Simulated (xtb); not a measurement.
HBe, charge +1, singlet, from a rough starting geometry (GFN-xTB shapes and energies of metal compounds can be far from the true ones).

xtb was given this input:
```
$ xtb mol.xyz --gfn 2 --chrg 1 --opt vtight --json

# file mol.xyz
2

Be     0.49954138     0.06025433    -0.50009611
H     -0.51740354    -0.10671867     0.46919698
```

Question: What does this run give for the HOMO-LUMO gap, total energy at the end of the optimisation?

Answer: 
The HOMO-LUMO gap is 3.87 eV and the total energy at the end of the optimisation comes out as -17.2015 eV.
